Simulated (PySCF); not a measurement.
Species: C5H3O3 (charge -1).
SMILES: `O=C([O-])C1=CC=CO1`

Computed geometry: GFN2-xTB, gas phase.

Take the most abundant isotopes and a rigid rotor. 

Q: What are A, B and C (cm⁻¹)?

A: Ia = 93.92, Ib = 306.48, Ic = 400.40 u·Å²; 505379 MHz·u·Å²/I gives 5381, 1649 and 1262 MHz, that is A = 0.17948, B = 0.05500, C = 0.04210 cm⁻¹.

Q: Classify the top.

A: An asymmetric top: κ = (2 × 1649 − 5381 − 1262)/(5381 − 1262) = -0.81.

Q: What does the inertial defect say?

A: Planar: Δ = Ic − Ia − Ib = 0.00 u·Å². For a rigid frame Δ = −2 Σ m c², so it vanishes when all atoms lie in the ab plane; here none is more than 0.01 Å from it.

Q: Where do the levels up to J = 4 lie, in cm⁻¹?

A: Above 0(0,0):
J = 1: 1(0,1) 0.0971, 1(1,1) 0.2216, 1(1,0) 0.2345
J = 2: 2(0,2) 0.2904, 2(1,2) 0.4029, 2(1,1) 0.4416, 2(2,1) 0.8150, 2(2,0) 0.8160
J = 3: 3(0,3) 0.5779, 3(1,3) 0.6743, 3(1,2) 0.7517, 3(2,2) 1.1064, 3(2,1) 1.1111, 3(3,1) 1.7616, 3(3,0) 1.7616
J = 4: 4(0,4) 0.9571, 4(1,4) 1.0351, 4(1,3) 1.1638, 4(2,3) 1.4940, 4(2,2) 1.5080, 4(3,2) 2.1518, 4(3,1) 2.1521, 4(4,1) 3.0667, 4(4,0) 3.0667
The levels of one J sum to (2J + 1)J(J + 1)(A + B + C)/3.

Q: Estimate the classical rotational partition function at 25 K, 100 K and 298.15 K.

A: Point group Cs, symmetry number σ = 1; q = (√π/σ)·√((kT/h)³/(ABC)), k/h = 20836.6 MHz/K: 6300 at 25 K, 50400 at 100 K, 259000 at 298.15 K.

GFN2-xTB frequencies: not computed here. Constants of a rigid frame at the computed geometry: no zero-point averaging, no centrifugal distortion.

The values belong to the conformer `[O:1]=[C:2]([O-:3])[c:4]1[cH:5][cH:6][cH:7][o:8]1`: O1–C2–C4–C5 180°.

The PBE0/pcSseg-1 NMR shielding run behind this (11 atoms in its input) took 16 s (wall time) on one thread (processor not recorded).
